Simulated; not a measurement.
All-electron atom: the tellurium ion Te3+ in [Kr] 4d9.75 5s2 5p1.25 (fractional occupations, a model configuration).

All-electron calculation, Dirac Kohn-Sham, exchange-only LDA, spin-unpolarised, spherical densities, point nucleus; open shells fill j = l - 1/2 first. Program: a radial shooting solver on a logarithmic mesh with Libxc functionals.

Energy parts (eV):
part                   energy
total             -184600.866
kinetic            195294.057
electron-nucleus  -447254.346
Hartree             71833.250
exchange            -4473.826

Orbitals (lengths in bohr, moments of r in powers of bohr; r(max) is where P^2 peaks; r(90%) holds 90 % of the orbital's charge):
| orbital | occ. | eigenvalue (eV) | <1/r> | r(max) | r(90%) | <r^4> |
|---|---|---|---|---|---|---|
| 1s1/2 | 2 | -31601.60 | 55.53 | 0.01795 | 0.0500 | 2.880e-06 |
| 2s1/2 | 2 | -4871.886 | 12.93 | 0.1016 | 0.185 | 0.0004930 |
| 2p1/2 | 2 | -4568.844 | 12.92 | 0.07796 | 0.165 | 0.0003154 |
| 2p3/2 | 4 | -4294.751 | 11.95 | 0.08267 | 0.173 | 0.0003758 |
| 3s1/2 | 2 | -994.0332 | 4.595 | 0.2932 | 0.474 | 0.02156 |
| 3p1/2 | 2 | -869.2440 | 4.509 | 0.2794 | 0.470 | 0.02064 |
| 3p3/2 | 4 | -818.1767 | 4.270 | 0.2900 | 0.487 | 0.02365 |
| 3d3/2 | 4 | -597.2244 | 4.125 | 0.2359 | 0.464 | 0.01953 |
| 3d5/2 | 6 | -586.5336 | 4.064 | 0.2389 | 0.469 | 0.02038 |
| 4s1/2 | 2 | -194.7159 | 1.842 | 0.7006 | 1.10 | 0.6433 |
| 4p1/2 | 2 | -151.7098 | 1.731 | 0.7204 | 1.17 | 0.8150 |
| 4p3/2 | 4 | -141.8581 | 1.652 | 0.7451 | 1.21 | 0.9393 |
| 4d3/2 | 4 | -73.0114 | 1.393 | 0.8036 | 1.46 | 1.968 |
| 4d5/2 | 5.75 | -71.5077 | 1.374 | 0.8126 | 1.48 | 2.067 |
| 5s1/2 | 2 | -42.2232 | 0.6841 | 1.720 | 2.75 | 24.57 |
| 5p1/2 | 1.25 | -31.9318 | 0.5963 | 1.928 | 3.15 | 41.84 |
| 5p3/2 | 0 | -30.6719 | 0.5748 | 1.996 | 3.24 | 47.37 |
| 6s1/2 | 0 | -16.0023 | 0.3187 | 3.901 | 5.78 | 488.0 |
| 4f5/2 | 0 | -11.2020 | 0.4337 | 2.613 | 5.13 | 277.6 |
| 4f7/2 | 0 | -11.1851 | 0.4314 | 2.624 | 5.14 | 280.4 |

The highest occupied level is 5p1/2 at -31.932 eV. The density falls to 0.001 e/bohr^3 at r = 3.62 bohr. Summed over all electrons, <r^2> = 33.44 bohr^2, which gives a Langevin (diamagnetic) susceptibility term of -26.5 x 10^-6 cm^3/mol.

Timing: the run behind this took 0.14 s of wall time on one thread (processor not recorded).
